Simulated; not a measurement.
Consider the ligand exchange at the Si–S bond: `C[Si](F)(S)Br` + HCl → `C[Si](F)(Cl)Br` + H₂S.

Program: an electronic-structure code. Geometries: PBE0-D4/def2-TZVP. ΔE: electronic, gas phase. CCSD(T)/CBS is the MP2 limit (def2-TZVPP, def2-QZVPP) plus CCSD(T) − MP2 in def2-TZVPP, frozen cores. This one scheme is used for every species. For Br outer-core shells are correlated without core-valence functions, which leaves a few kJ/mol of doubt a bond. Scalar relativity is left out up to krypton. One conformer a species, not always the lowest.

| species | CCSD(T)/CBS(def2) energy (Eh) |
| --- | --- |
| `C[Si](F)(S)Br` | -3400.59521 |
| HCl | -460.38127 |
| `C[Si](F)(Cl)Br` | -3462.01883 |
| H₂S | -398.97279 |

Question: Work out ΔE.

Answer: ΔE = (-3462.01883) + (-398.97279) − (-3400.59521) − (-460.38127) = -0.01514 Eh = -39.8 kJ/mol.

Largest T1 diagnostic among the species: 0.010.

From BLYP to BHLYP (50 % exact exchange), in def2-TZVPP and without D4, ΔE moves by −3.3 kJ/mol. Leaving LDA and LC-ωPBE aside and taking each functional with its dispersion term where it has one, the values, not all of them listed here, spread over 8.3 kJ/mol, from BHLYP-D4 to revPBE-D4. In def2-TZVPP, CCSD(T) changes the Hartree–Fock value by +10.7 kJ/mol (the triples alone add +1.7 kJ/mol) and MP2 changes it by +10.5 kJ/mol.

Wall times of runs on species here (2 to 9 atoms): revPBE-D4/def2-TZVPP single point (4 runs), 0.15 to 2.3 s each; CCSD(T)/def2-TZVPP single point (4 runs), 0.25 s to 3.5 min each. They ran on 2 to 4 threads of Arm Neoverse V2 (where recorded). Some hosts were shared, so the times are rough. The program was a development build.
